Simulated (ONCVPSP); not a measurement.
polonium: excitation energies, all-electron against ONCV

* Element: Po (Z = 84)
* Generator: ONCVPSP 4.0.1
* Type: optimised norm-conserving Vanderbilt (ONCV)
* Functional: LDA (Perdew-Wang 92)
* Relativity: scalar-relativistic
* Frozen core: [Xe] 4f14
* Valence charge: 16
* Reference configuration: 5d10 6s1 6p5
* Partial waves: 6s: rc 1.60 bohr, ncon 3, nbas 8, qcut 3.2 1/bohr, 2 projectors, debl 1.7 Ha; 6p: rc 2.25 bohr, ncon 5, nbas 8, qcut 4.4 1/bohr, 3 projectors, debl 3 Ha; 5d: rc 1.25 bohr, ncon 3, nbas 8, qcut 8.4 1/bohr, 3 projectors, debl 3.7 Ha
* Local potential: polynomial inside 1.00 bohr (lpopt 2, dvloc0 1 Ha)
* Core correction: none

Energies are relative to the spin-unpolarised reference configuration 5d10 6s1 6p5; without spin polarisation the order of configurations can differ from experiment.

(1) Give the all-electron excitation energy and the error of the potential for: 5d10 6s2 6p4; 5d10 6s2 6p3; 5d10 6s2 6p2; 5d9 6s2 6p4.

Levels in the configuration 5d10 6s2 6p3:

```csv
level,all-electron (eV),pseudo (eV)
5d,-41.905,-41.818
6s,-25.309,-25.301
6p,-13.218,-13.222
```

Note: ghosts flagged at negative energy: s at -62.2 eV; GHOST(+) flagged for p at 135.4 eV, p at 421.4 eV. A true bound ghost makes a file unfit for plane-wave use.

Answers

(1)

| valence configuration | charge | ΔE all-electron (eV) | error AE − PS (meV) |
| --- | --- | --- | --- |
| 5d10 6s2 6p4 | 0 | -11.566 | -2.3 |
| 5d10 6s2 6p3 | +1 | -2.140 | -10 |
| 5d10 6s2 6p2 | +2 | 15.140 | -22 |
| 5d9 6s2 6p4 | +1 | 28.289 | -104 |

The ONCVPSP run behind this took 8.2 s of wall time on one thread (processor not recorded).
